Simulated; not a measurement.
Gas-phase electronic energies from the program, PBE0-D4/def2-TZVP geometries. CBS: MP2 limit from def2 TZ/QZ plus the TZ coupled-cluster correction, frozen cores. Elements past krypton have def2 core potentials. For In outer-core shells are correlated without core-valence functions, which leaves a few kJ/mol of doubt a bond. Scalar relativity is left out up to krypton. Each species was taken in one conformer, which may not be the lowest.

Reaction (cleavage of the Si–In bond): `O[SiH2][InH][F]` + `[NH2][ZnH]` → `O[SiH2][NH][ZnH]` + `[F][InH2]`

```csv
species,CCSD/def2-TZVPP energy (Eh)
`O[SiH2][InH][F]`,-655.85686
`[NH2][ZnH]`,-1834.71613
`O[SiH2][NH][ZnH]`,-2200.18137
`[F][InH2]`,-290.41656
```

Question: Work out ΔE.

Answer: ΔE = (-2200.18137) + (-290.41656) − (-655.85686) − (-1834.71613) = -0.02494 Eh = -65.5 kJ/mol. CCSD(T)/CBS gives -57.4 kJ/mol.

Largest T1 diagnostic among the species: 0.016.

In def2-TZVPP, CCSD(T) changes the Hartree–Fock value by +24.6 kJ/mol (the triples alone add +2.9 kJ/mol) and MP2 by +26.1 kJ/mol. From PBE to PBE0 (25 % exact exchange), in def2-TZVPP and without D4, ΔE moves by −14.6 kJ/mol.

Wall-clock times of runs on species here (4 to 9 atoms): PBE0-D4/def2-TZVPP single point (4 runs), 0.9 to 3.2 s each; CCSD(T)/def2-TZVPP single point (2 runs), 5.5 to 50 s each. They ran on 2 to 4 threads of Arm Neoverse V1 or Intel Xeon Platinum 8488C (where recorded). Some hosts were shared, and the program was a development build.
